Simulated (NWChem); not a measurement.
|  | SMILES | formula | geometry optimised at |
|---|---|---|---|
| A | FB(Cl)Br | BBrClF | PBE0/def2-SVP |
| B | [SiH3]/C=C\I | C2H5ISi | PBE0/def2-SVP |
| C | [SiH3]/C=C\Br | C2H5BrSi | PBE0/def2-SVP |
| D | F/C=C\[SiH3] | C2H5FSi | PBE0/def2-SVP |

Problem. Rank by static isotropic polarisability, lowest first, as NWChem gives it at PBE/def2-SVPD; def2 core potentials past Kr.

Solution. A (51.1 bohr³), D (56.3 bohr³), C (77.7 bohr³), B (91.8 bohr³)
